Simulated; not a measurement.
Results of a calculation; reference values are marked as such.
Sg III, configuration [Rn] 5f14 6d2 7s2 (not the ground configuration).

Level of theory: Dirac Kohn-Sham, PBEsol, spin-unpolarised, spherical densities, point nucleus; open shells fill j = l - 1/2 first (a radial shooting solver on a logarithmic mesh with Libxc functionals).

Energy parts (Ry):
total: -81636.0145
kinetic: 111659.5368
electron-nucleus: -221532.1661
Hartree: 29477.0786
exchange-correlation: -1240.4637

Orbitals (lengths in bohr, moments of r in powers of bohr; r(90%) holds 90 % of the orbital's charge):
\begin{tabular}{lrrrrr}
orbital & occ. & eigenvalue (Ry) & <r^2> & r(90%) & small-component weight \\ \hline
1s1/2 & 2 & -12194.05 & 0.0001688 & 0.0204 & 1.81e-01 \\
2s1/2 & 2 & -2414.101 & 0.002428 & 0.0715 & 4.39e-02 \\
2p1/2 & 2 & -2335.363 & 0.001611 & 0.0610 & 4.40e-02 \\
2p3/2 & 4 & -1747.942 & 0.002765 & 0.0775 & 3.45e-02 \\
3s1/2 & 2 & -636.8632 & 0.01592 & 0.174 & 1.53e-02 \\
3p1/2 & 2 & -601.6793 & 0.01409 & 0.167 & 1.53e-02 \\
3p3/2 & 4 & -461.3842 & 0.02009 & 0.197 & 1.25e-02 \\
3d3/2 & 4 & -410.0967 & 0.01480 & 0.175 & 1.24e-02 \\
3d5/2 & 6 & -384.6188 & 0.01634 & 0.183 & 1.17e-02 \\
4s1/2 & 2 & -176.6439 & 0.07203 & 0.362 & 5.86e-03 \\
4p1/2 & 2 & -160.2898 & 0.07068 & 0.361 & 5.75e-03 \\
4p3/2 & 4 & -121.2150 & 0.09551 & 0.418 & 4.66e-03 \\
4d3/2 & 4 & -96.71177 & 0.09169 & 0.417 & 4.44e-03 \\
4d5/2 & 6 & -90.07956 & 0.09896 & 0.432 & 4.20e-03 \\
4f5/2 & 6 & -57.80854 & 0.08681 & 0.419 & 3.85e-03 \\
4f7/2 & 8 & -55.90529 & 0.09007 & 0.426 & 3.76e-03 \\
5s1/2 & 2 & -43.92252 & 0.2858 & 0.712 & 2.13e-03 \\
5p1/2 & 2 & -36.97311 & 0.3014 & 0.735 & 2.02e-03 \\
5p3/2 & 4 & -26.29869 & 0.4069 & 0.854 & 1.58e-03 \\
5d3/2 & 4 & -16.46147 & 0.4753 & 0.936 & 1.35e-03 \\
5d5/2 & 6 & -14.91801 & 0.5160 & 0.976 & 1.26e-03 \\
6s1/2 & 2 & -8.09454 & 1.299 & 1.53 & 5.60e-04 \\
6p1/2 & 2 & -5.85763 & 1.555 & 1.69 & 4.67e-04 \\
6p3/2 & 4 & -3.98125 & 2.292 & 2.06 & 3.17e-04 \\
5f5/2 & 6 & -3.73007 & 0.8588 & 1.31 & 8.02e-04 \\
5f7/2 & 8 & -3.45766 & 0.9088 & 1.35 & 7.65e-04 \\
7s1/2 & 2 & -1.65611 & 7.687 & 3.74 & 9.47e-05 \\
6d3/2 & 2 & -1.63264 & 4.438 & 2.95 & 1.60e-04 \\
6d5/2 & 0 & -1.50000 & 4.986 & 3.13 & 1.41e-04 \\
\end{tabular}

The highest occupied level is 6d3/2 at -22.213 eV. Summed over all electrons, <r^2> = 62.54 bohr^2, which gives a Langevin (diamagnetic) susceptibility term of -49.5 x 10^-6 cm^3/mol.

The calculation behind this took 0.53 s of wall time on one thread (processor not recorded).
